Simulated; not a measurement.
Consider the ligand exchange at a Ge–C bond: `B[CH2][GeH2][SeH]` + CH₃OH → `C[O][GeH2][SeH]` + `BC`.

Calculated with an electronic-structure code (gas phase, PBE0-D4/def2-TZVP geometries, no zero-point term in ΔE). CCSD(T)/CBS adds triple-zeta CCSD(T) − MP2 to the extrapolated MP2 energy (def2 sets, frozen cores). This one scheme is used for every species. DFT in def2-TZVPP. B3LYP here is the variant with VWN-RPA as its local correlation; programs differ in this. For Ge, Se outer-core shells are correlated without core-valence functions, which leaves a few kJ/mol of doubt a bond. Scalar relativity is left out up to krypton. One conformer a species, not always the lowest.

| level | ΔE (kcal/mol) |
| --- | --- |
| B3LYP-D4 | -7.8 |
| ωB97X-V | -7.9 |
| ωB97M-V | -6.9 |
| PBE0 | -5.9 |
| B3LYP | -8.6 |
| MP2/def2-TZVPP | -6.0 |
| CCSD/def2-TZVPP | -6.6 |
| MP2/CBS(def2) | -5.4 |

What does CCSD(T)/CBS give? (Best estimate.)

The program gave: -5.7 kcal/mol. The listed levels differ from it by -2.1, -2.2, -1.2, -0.2, -2.9, -0.3, -0.9, 0.3 kcal/mol.

Largest T1 diagnostic among the species: 0.011.

The D4 term adds +0.8 kcal/mol with B3LYP and +0.4 kcal/mol with PBE0; it sums over pairs of atoms, weighted by their polarisabilities, and B3LYP, whose exchange is more repulsive, gets the larger term. In def2-TZVPP, CCSD(T) changes the Hartree–Fock value by +4.1 kcal/mol (the triples alone add +0.3 kcal/mol) and MP2 changes it by +4.4 kcal/mol.

CCSD(T)/CBS has its own doubt, a few kJ/mol and more with outer-core shells, so smaller differences from it don't rank the levels.

Wall times of runs on species here (6 to 11 atoms): PBE0-D4/def2-TZVPP single point (4 runs), 1.2 to 7 s each; B3LYP-D4/def2-TZVPP single point (4 runs), 1.6 to 11 s each; wB97M-V/def2-TZVPP single point (4 runs), 3.8 to 23 s each; PBE0-D4/def2-TZVP vibrational analysis (3 runs), 29 s to 3.4 min each. They ran on 2 to 4 threads of AMD EPYC 7R13 or Arm Neoverse V2 (where recorded). Some hosts were shared, so the times are rough. The program was a development build.
